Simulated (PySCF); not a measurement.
## From computed data to an observable: chemical shift, span and skew from a shielding tensor

Ga2(mu-F)2(H)4 (F₂Ga₂H₄), SMILES [F][GaH2].[F][GaH2] (of the two monomers; the molecule is their bridged dimer), neutral, multiplicity 1. Atoms are numbered in the order given.

```xyz
8

Ga     0.0000     0.0000     1.5097
Ga     0.0000     0.0000    -1.5097
F      0.0000     1.2413     0.0000
H      1.4386     0.0000     2.1033
H     -1.4386     0.0000     2.1033
F      0.0000    -1.2413     0.0000
H      1.4386     0.0000    -2.1033
H     -1.4386     0.0000    -2.1033
```
Charge 0, spin multiplicity 1.

Coordinates come from a B3LYP-D3(BJ)/def2-SVP optimisation. The isomer is the one that the SMILES or the coordinates give; other isomers of the formula were not compared.

GIAO shieldings from PBE0/pcSseg-1 (PySCF), non-relativistic, no solvent. The symmetric part of the tensor of F3 has the principal values 224.3, 394.9, 455.2 ppm. The same nucleus in CFCl3 has σ = 167.2 ppm at this level (PySCF, at its B3LYP-D3(BJ)/def2-TZVP geometry).

### Question
Work out the isotropic shielding, the ¹⁹F shift against CFCl3, the span and the skew.

### Answer

σ(iso) = (σ11 + σ22 + σ33)/3 = 358.1 ppm. δ = σ(ref) − σ(iso) = 167.2 − (358.1) = -190.9 ppm.
Span Ω = σ33 − σ11 = 230.9 ppm. Skew κ = 3(σ(iso) − σ22)/Ω = -0.48. Tumbling in solution averages the tensor to δ; in a static solid the shielding alone would spread this spin-1/2 line over Ω.
